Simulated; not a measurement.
The numbers below are computed, except where a source is named.
Ra, 88 electrons, occupied as [Rn] 7s1 7p1 (not the ground configuration).

Level of theory: Dirac Kohn-Sham, PBE, spin-unpolarised, spherical densities, point nucleus; open shells fill j = l - 1/2 first (a radial shooting solver on a logarithmic mesh with Libxc functionals).

Energy parts (eV):
part                       energy
total                  -681650.65
kinetic                 817729.18
electron-nucleus      -1744450.45
Hartree                 257089.13
exchange-correlation    -12018.50

Orbitals (lengths in bohr, moments of r in powers of bohr; <r^-3> diverges for s and p1/2):
orbital,occ.,eigenvalue (eV),<r^-3>,<r>,<r^4>
1s1/2,2,-104024.3,-,0.01455,2.468e-07
2s1/2,2,-19097.40,-,0.06041,0.00003427
2p1/2,2,-18383.62,-,0.04921,0.00001987
2p3/2,4,-15306.94,30080,0.05890,0.00003509
3s1/2,2,-4736.772,-,0.1571,0.001224
3p1/2,2,-4413.824,-,0.1480,0.001048
3p3/2,4,-3713.437,7319,0.1655,0.001588
3d3/2,4,-3195.567,1296,0.1431,0.001019
3d5/2,6,-3050.414,1022,0.1484,0.001150
4s1/2,2,-1162.618,-,0.3436,0.02557
4p1/2,2,-1019.363,-,0.3429,0.02641
4p3/2,4,-841.0696,1879,0.3786,0.03882
4d3/2,4,-611.0322,308.2,0.3779,0.04217
4d5/2,6,-577.9331,236.9,0.3888,0.04706
4f5/2,6,-276.8558,56.29,0.3850,0.05619
4f7/2,8,-268.6268,52.96,0.3907,0.05938
5s1/2,2,-242.3918,-,0.7323,0.5078
5p1/2,2,-189.2065,-,0.7682,0.6335
5p3/2,4,-150.1173,409.2,0.8494,0.9488
5d3/2,4,-73.1622,52.63,0.9792,1.847
5d5/2,6,-67.6162,39.84,1.010,2.100
6s1/2,2,-35.8074,-,1.677,14.35
6p1/2,2,-21.7640,-,1.912,25.63
6p3/2,4,-16.1057,57.03,2.165,42.96
7s1/2,1,-3.8404,-,4.672,926.9
7p1/2,1,-1.7710,-,6.090,2792
7p3/2,0,-1.3651,4.180,6.842,4418

The highest occupied level is 7p1/2 at -1.771 eV. Summed over all electrons, <r^2> = 125.4 bohr^2, which gives a Langevin (diamagnetic) susceptibility term of -99.3 x 10^-6 cm^3/mol.

Run on one thread of a shared host, so times are rough (Intel(R) Xeon(R) Platinum 8259CL CPU @ 2.50GHz): 0.34 s of CPU time, 0.34 s wall, 14 iterations on 2728 mesh points.
